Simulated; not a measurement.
Species: Pa3+. Configuration: [Xe] 4f14 5d10 5f2 6s1.5 6p6 6f0.5 (fractional occupations, a model configuration).

Method: Dirac Kohn-Sham, LDA (Slater exchange, Perdew-Wang correlation), spin-unpolarised, spherical densities, point nucleus; open shells are shared between the two j in proportion to 2j + 1; computed with a radial shooting solver on a logarithmic mesh with Libxc functionals.

Energy parts (eV):
total: -742483.33
kinetic: 905548.73
electron-nucleus: -1910963.69
Hartree: 275296.07
exchange-correlation: -12364.45

Orbitals (lengths in bohr, moments of r in powers of bohr):
orbital,occ.,eigenvalue (eV),<r>,small-component weight
1s1/2,2,-112737.2,0.01387,1.24e-01
2s1/2,2,-20989.67,0.05747,2.92e-02
2p1/2,2,-20234.29,0.04661,2.93e-02
2p3/2,4,-16610.42,0.05671,2.49e-02
3s1/2,2,-5297.015,0.1496,1.00e-02
3p1/2,2,-4953.980,0.1407,9.96e-03
3p3/2,4,-4121.551,0.1589,8.66e-03
3d3/2,4,-3575.919,0.1370,8.55e-03
3d5/2,6,-3406.015,0.1424,8.23e-03
4s1/2,2,-1358.218,0.3258,3.62e-03
4p1/2,2,-1204.417,0.3243,3.52e-03
4p3/2,4,-988.3659,0.3608,3.01e-03
4d3/2,4,-742.6714,0.3580,2.80e-03
4d5/2,6,-702.8321,0.3690,2.68e-03
4f5/2,6,-379.8918,0.3597,2.34e-03
4f7/2,8,-369.6203,0.3652,2.29e-03
5s1/2,2,-319.9091,0.6821,1.15e-03
5p1/2,2,-260.6928,0.7109,1.06e-03
5p3/2,4,-210.0531,0.7908,8.85e-04
5d3/2,4,-123.5717,0.8906,6.95e-04
5d5/2,6,-116.1085,0.9191,6.58e-04
6s1/2,1.5,-71.4493,1.494,2.85e-04
6p1/2,2,-54.1150,1.656,2.31e-04
6p3/2,4,-45.2836,1.860,1.85e-04
5f5/2,0.857143,-28.3405,1.432,2.89e-04
5f7/2,1.14286,-27.5470,1.463,2.78e-04
6d3/2,0,-24.8482,2.481,1.04e-04
6d5/2,0,-23.9918,2.560,9.78e-05
7s1/2,0,-23.3133,3.274,6.86e-05
6f5/2,0.214286,-10.4425,4.932,3.26e-05
6f7/2,0.285714,-10.3730,4.975,3.25e-05

The highest occupied level is 6f7/2 at -10.373 eV. The configuration is held as typed, so some empty levels lie below it. The density falls to 0.001 e/bohr^3 at r = 3.89 bohr. Summed over all electrons, <r^2> = 63.76 bohr^2, which gives a Langevin (diamagnetic) susceptibility term of -50.5 x 10^-6 cm^3/mol.

The calculation behind this took 0.35 s (wall time) on one thread of Arm Neoverse N1. The host was shared with other jobs.
